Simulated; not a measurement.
A made-up structure of C$_{2}$H$_{4}$NSi (charge -1), closed shell:

```xyz
8
angstrom
N 1.0963 1.0566 0.1025
C -0.0571 1.0294 -0.5469
C -0.2811 0.2880 0.4864
Si -0.5374 -1.3200 0.0284
H -0.4531 1.3761 -1.4413
H -0.7984 0.6774 1.4713
H 0.5357 -1.4736 -1.2217
H 0.4952 -1.6339 1.1213
```

It is relaxed with PBE-D4/def2-SVPD and then PBE0-D4/def2-TZVPD. Atoms count as bonded within 1.22 times the sum of their covalent radii (H–H: 0.88 Å). The end point is not checked to be a true minimum.

Question: Does its bonding change? (A judgement: the text doesn't fix the answer.)

Answer: The calculation gives: No: no bond forms or breaks.

Where it ends: The first stage lowers the energy by 2.04 eV in 7 steps. It ends as C₂H₄NSi ([SiH2][CH]1[CH][N]1), total charge -1:
```xyz
8
angstrom
N 0.9928 1.2331 0.0127
C -0.0825 1.2884 -0.6141
C -0.2641 0.3132 0.4354
Si -0.4666 -1.5775 0.1411
H -0.4653 1.7942 -1.5012
H -0.7464 0.7126 1.3350
H 0.5228 -1.6864 -1.0284
H 0.5093 -2.0776 1.2195
```

Labels in which every atom is bracketed show which atoms are joined, not bond orders.

For scale, one of the runs: PBE0-D4/def2-TZVPD relaxation, 190 basis functions, launched by `dft run in.yaml --threads 2 --pin off --events-out ev --progress --plain --max-ram 4352MiB`. The run took about 52 s on 2 CPU threads of an Arm Neoverse V2 (shared host).
